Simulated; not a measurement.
Two structures of CH8O2Si, singlet, reached by relaxing down either side of one saddle point (PBE0-D4/def2-TZVP). Energies are electronic, without zero-point energy. Computed with an electronic-structure code (basis: def2-TZVPP and def2-QZVPP); correlated methods freeze the cores. Extrapolation: Hartree–Fock as exp(−7.88 √X), correlation as X^−2.97. First:

```tsv
atom	x (Å)	y (Å)	z (Å)
Si1	-0.9645	0.0572	0.7891
C2	0.0355	-1.5052	1.0030
H3	-1.8780	-0.1335	-0.3805
H4	-1.7904	0.2956	2.0009
O5	-0.0346	1.3919	0.5925
H6	1.8570	0.9314	-2.2237
O7	1.1331	1.5105	-1.9747
H8	0.7102	-1.4223	1.8585
H9	-0.6238	-2.3619	1.1705
H10	0.6373	-1.7155	0.1147
H11	0.4211	1.4860	-0.2579
H12	0.4969	1.4659	-2.6925
```

Second:

```xyz
12
angstrom
Si -1.1020 1.1648 -0.2572
C 1.0600 -1.8740 0.5693
H -2.0422 2.2574 -0.6379
H -1.8205 -0.0157 0.2616
O -0.1213 1.6197 0.9719
H 1.0057 -1.5098 -0.4564
O -0.2320 0.7717 -1.5967
H 1.0249 -1.0266 1.2536
H 0.2156 -2.5346 0.7663
H 1.9904 -2.4233 0.7140
H 0.4791 2.3515 0.8236
H -0.4578 1.2191 -2.4122
```

Q: Which bonds change from the first to the second?

A: CH₆OSi ([CH3][SiH2][OH]) + H₂O → SiH₄O₂ ([OH][SiH2][OH]) + CH₄; bonds formed: Si1–O7, C2–H6; bonds broken: Si1–C2, H6–O7.

Q: Give the saddle point's structure and its height above each. (To be estimated.)

A: Computed: 48.18 kcal/mol above the first and 69.54 kcal/mol above the second (CCSD(T) at an estimated basis limit (MP2 extrapolated from triple and quadruple zeta, plus CCSD(T) − MP2 in triple zeta)).
```json
{"atom": "Si1", "x (Å)": "-0.6816", "y (Å)": "0.5067", "z (Å)": "0.2194"}
{"atom": "C2", "x (Å)": "0.4751", "y (Å)": "-1.3113", "z (Å)": "0.3450"}
{"atom": "H3", "x (Å)": "-1.7751", "y (Å)": "0.4134", "z (Å)": "-0.7933"}
{"atom": "H4", "x (Å)": "-1.3514", "y (Å)": "-0.0240", "z (Å)": "1.4449"}
{"atom": "O5", "x (Å)": "-0.1990", "y (Å)": "1.9340", "z (Å)": "0.8799"}
{"atom": "H6", "x (Å)": "0.6808", "y (Å)": "-0.3685", "z (Å)": "-0.5986"}
{"atom": "O7", "x (Å)": "0.5982", "y (Å)": "0.7305", "z (Å)": "-1.2043"}
{"atom": "H8", "x (Å)": "0.8448", "y (Å)": "-1.1835", "z (Å)": "1.3617"}
{"atom": "H9", "x (Å)": "-0.3951", "y (Å)": "-1.9690", "z (Å)": "0.3414"}
{"atom": "H10", "x (Å)": "1.2641", "y (Å)": "-1.8265", "z (Å)": "-0.2234"}
{"atom": "H11", "x (Å)": "0.3535", "y (Å)": "2.4581", "z (Å)": "0.2954"}
{"atom": "H12", "x (Å)": "0.1856", "y (Å)": "0.6402", "z (Å)": "-2.0684"}
```

T1 diagnostic: at most 0.012.

Labels in which every atom is bracketed show which atoms are joined, not bond orders.

For scale, one of the runs: CCSD(T)/def2-TZVPP, 247 basis functions, launched by `dft run in.yaml --threads 4 --pin off --events-out ev --progress --plain --max-ram 9574MiB`. The run took 2.1 min on 4 CPU threads of an Arm Neoverse V1 (shared host), with 5.2 GiB of host memory at its peak.
